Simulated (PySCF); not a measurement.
Ga(OH)2(SMe) (CH5GaO2S), SMILES [S](C)[Ga]([OH])[OH].

Coordinates come from a B3LYP-D3(BJ)/def2-SVP optimisation. The structure was generated by enumeration; whether it is a known compound was not checked. The values are those of a single conformer.

Two levels are set side by side: PBE/def2-TZVP (PySCF) and B3LYP/def2-TZVP (PySCF). Same geometry, gas phase. Differences are taken from unrounded values.

```json
[
 {"quantity": "orbital gap (eV)", "B3LYP": "5.65"},
 {"quantity": "highest occupied level (eV)", "B3LYP": "-6.87"},
 {"quantity": "lowest empty level (eV)", "B3LYP": "-1.22"},
 {"quantity": "dipole moment (D)", "B3LYP": "2.39"},
 {"quantity": "mean polarisability (bohr³)", "B3LYP": "65.4"}
]
```

Task: What does PBE give, and how far is it from B3LYP? (An estimate is asked for; the answer gives what the named calculation found.)

Result: 
```
quantity                       PBE  PBE minus B3LYP
---------------------------  -----  ---------------
orbital gap (eV)              4.10            -1.55
highest occupied level (eV)  -5.89             0.99
lowest empty level (eV)      -1.79            -0.57
dipole moment (D)             2.35            -0.04
mean polarisability (bohr³)   67.8              2.4
```

Without exact exchange PBE keeps part of each electron's self-repulsion, which lifts occupied levels and narrows the gap. Loosely held outer electrons make PBE densities more polarisable. Differences between two approximate levels are no errors against the true value.

Rough cost on one machine, each run with all the roots and properties that it gave: B3LYP against PBE within a factor of 2.
